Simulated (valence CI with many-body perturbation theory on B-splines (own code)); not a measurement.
**E1 line list for Bk XXXV**

Level of theory: relativistic CI+MBPT: three valence electrons over a frozen Dirac-Fock core [Kr] 4d10 4f14, a basis of 11 s, 11 p, 10 d, 8 f, 5 g, 2 h functions for each j, with the one-electron correlation potential Σ1 (screened to all orders), the two-electron term Σ2, the three-electron term Σ3, Breit, model QED; selected single and double excitations, second order for the rest, scaled by the run's own slope (own B-spline code, finite nucleus).

No measured spectrum was set against this ion. As an estimate, large intervals hold to a few tenths of a per cent, small ones and those within an open d or f shell to about a per cent. The list stops below the first excitations out of the core.

Lines 1 to 9 of 9 in falling wavelength, among levels below 1777300 cm⁻¹, chosen from the strongest by gf and those to the six lowest levels. Wavelengths and rates use the calculated energies. Electric multipoles are in the length gauge with retardation, E1 and E2 with the static RPA response of the core. Weak lines are less certain than strong ones. Lines between different terms over intervals too small for the method are left out, as are lines whose strength nearly cancels. The highest levels of a list are the least certain.

Levels are named by their leading jj configuration (3d3/2^4 stands for four electrons in 3d with j = 3/2), which in mixed levels can hold well under half, so a name can repeat and another be missing. Letters in brackets count levels of one name in rising energy.

| λ vac (Å) | Upper | Lower | A (s⁻¹) | S (a.u.) |
| --- | --- | --- | --- | --- |
| 504.0 | (5s^2 5p3/2) J=3/2 | (5s 5p1/2^2) J=1/2 | 3.09e+06 | 7.82e-04 |
| 180.5 | (5s 5p1/2 5p3/2) J=3/2 [a] | (5s^2 5p3/2) J=3/2 | 2.67e+09 | 3.10e-02 |
| 166.3 | (5s 5p1/2 5p3/2) J=5/2 | (5s^2 5p3/2) J=3/2 | 1.50e+10 | 2.05e-01 |
| 159.2 | (5s 5p1/2^2) J=1/2 | (5s^2 5p1/2) J=1/2 | 3.36e+10 | 1.34e-01 |
| 151.1 | (5s 5p1/2 5p3/2) J=3/2 [b] | (5s^2 5p3/2) J=3/2 | 2.11e+10 | 1.44e-01 |
| 149.6 | (5s 5p1/2 5p3/2) J=1/2 | (5s^2 5p3/2) J=3/2 | 2.59e+10 | 8.58e-02 |
| 72.43 | (5s 5p1/2 5p3/2) J=3/2 [a] | (5s^2 5p1/2) J=1/2 | 6.51e+09 | 4.89e-03 |
| 67.18 | (5s 5p1/2 5p3/2) J=3/2 [b] | (5s^2 5p1/2) J=1/2 | 5.62e+11 | 3.36e-01 |
| 66.89 | (5s 5p1/2 5p3/2) J=1/2 | (5s^2 5p1/2) J=1/2 | 9.07e+11 | 2.68e-01 |

Cost: the run behind this took 2 min of wall time on one thread of Arm Neoverse V1. The host was shared with other jobs.
